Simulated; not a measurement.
`C[SiH2][SiH2]F` + `CC(C)(C)C(C)(C)C` → `C[SiH2][SiH](C)F` + `CC(C)C(C)(C)C`  (formal exchange of groups at the Si–H bond)

Isolated molecules relaxed with PBE0-D4/def2-TZVP; ΔE leaves out vibrations. CCSD(T)/CBS is the MP2 limit (def2-TZVPP, def2-QZVPP) plus CCSD(T) − MP2 in def2-TZVPP, frozen cores. Functionals use def2-TZVPP. One conformer a species, not always the lowest.

`C[SiH2][SiH2]F`:

```xyz
11

C    -0.703    1.069   -1.185
Si    0.662   -0.059   -0.565
Si    0.142   -0.979    1.527
F    -0.117    0.205    2.587
H    -0.865    1.893   -0.488
H    -0.443    1.490   -2.158
H    -1.642    0.521   -1.289
H     1.950    0.683   -0.461
H     0.871   -1.201   -1.501
H    -1.099   -1.799    1.473
H     1.243   -1.825    2.060
```

`CC(C)(C)C(C)(C)C`:

Cartesian coordinates in Å:
```
C -1.207 1.495 -0.368
C -0.529 0.137 -0.564
C 0.123 0.138 -1.948
C -1.624 -0.932 -0.567
C 0.529 -0.137 0.564
C -0.050 0.156 1.949
C 1.770 0.740 0.383
C 0.987 -1.597 0.550
H -1.841 1.510 0.521
H -0.483 2.309 -0.282
H -1.844 1.716 -1.228
H 0.692 -0.775 -2.137
H 0.794 0.989 -2.081
H -0.649 0.207 -2.719
H -1.240 -1.907 -0.875
H -2.410 -0.652 -1.273
H -2.093 -1.047 0.413
H -0.984 -0.381 2.129
H 0.660 -0.160 2.719
H -0.238 1.221 2.096
H 2.338 0.464 -0.507
H 1.519 1.801 0.310
H 2.433 0.621 1.244
H 1.349 -1.907 -0.433
H 0.186 -2.278 0.846
H 1.809 -1.732 1.258
```

`C[SiH2][SiH](C)F`:

Cartesian coordinates in Å:
```
C -1.429 -1.448 1.558
Si 0.177 -0.682 0.961
Si -0.129 0.605 -0.977
C 1.417 1.478 -1.535
F -1.263 1.712 -0.674
H -2.164 -0.671 1.779
H -1.851 -2.106 0.795
H -1.267 -2.035 2.464
H 1.175 -1.746 0.645
H 0.771 0.175 2.027
H -0.658 -0.240 -2.086
H 1.220 2.089 -2.418
H 1.813 2.124 -0.748
H 2.187 0.745 -1.792
```

`CC(C)C(C)(C)C`:

```xyz
23

C     1.941    0.119    0.607
C     0.484   -0.293    0.781
C    -0.098    0.433    1.988
C    -0.367   -0.143   -0.509
C    -1.778   -0.673   -0.258
C     0.251   -0.977   -1.631
C    -0.461    1.310   -0.970
H     2.443   -0.435   -0.187
H     2.031    1.186    0.384
H     2.494   -0.063    1.532
H     0.474   -1.367    1.011
H    -1.116    0.116    2.219
H    -0.108    1.517    1.837
H     0.513    0.238    2.873
H    -2.350   -0.684   -1.190
H    -1.752   -1.696    0.129
H    -2.329   -0.056    0.454
H     0.390   -2.017   -1.319
H    -0.405   -0.978   -2.507
H     1.219   -0.586   -1.949
H    -0.934    1.945   -0.217
H     0.522    1.728   -1.199
H    -1.064    1.376   -1.879
```

```
           species  BHLYP-D4 energy (Eh)
  `C[SiH2][SiH2]F`            -721.23699
`CC(C)(C)C(C)(C)C`            -315.63078
`C[SiH2][SiH](C)F`            -760.56078
   `CC(C)C(C)(C)C`            -276.32866
```

**Question.** Work out ΔE.

**Answer.** ΔE = (-760.56078) + (-276.32866) − (-721.23699) − (-315.63078) = -0.02167 Eh = -56.9 kJ/mol. CCSD(T)/CBS gives -49.6 kJ/mol.

Largest T1 diagnostic among the species: 0.012.

The D4 term adds +9.2 kJ/mol with B3LYP and +5.2 kJ/mol with PBE0; it sums over pairs of atoms, weighted by their polarisabilities, and B3LYP, whose exchange is more repulsive, gets the larger term. Leaving LDA and LC-ωPBE aside and taking each functional with its dispersion term where it has one, the values, not all of them listed here, spread over 6.6 kJ/mol, from B2PLYP to ωB97X-V. LDA lies +15.6 kJ/mol from PBE without D4.

B3LYP here is the variant with VWN-RPA as its local correlation; programs differ in this.

Wall-clock times of runs on species here (11 to 26 atoms): LC-wPBE/def2-TZVPP single point (2 runs), 1.8 to 2.3 s each on 4 threads; PBE0-D4/def2-TZVPP single point (4 runs), 1.9 to 3.2 s each on 3 to 6 threads, plus one NVIDIA H100 GPU for 2 of the runs; wB97X-V/def2-TZVPP single point (4 runs), 2.8 to 5.5 s each on 3 to 6 threads, plus one NVIDIA H100 GPU for 2 of the runs; PBE0-D4/def2-TZVP relaxation (4 runs), 9 to 19 s each on 3 to 6 threads, plus one NVIDIA H100 GPU for 2 of the runs; CCSD(T)/def2-TZVPP single point (4 runs), 26 s to 4.3 min each on 3 to 6 threads, plus one NVIDIA H100 GPU for 2 of the runs; PBE0-D4/def2-TZVP vibrational analysis (2 runs), 95 s to 1.8 min each on 4 threads. They ran on AMD EPYC 7B13 or AMD EPYC 9R45 (where recorded). Some hosts and some GPUs were shared, so the times are rough. The program was a development build.
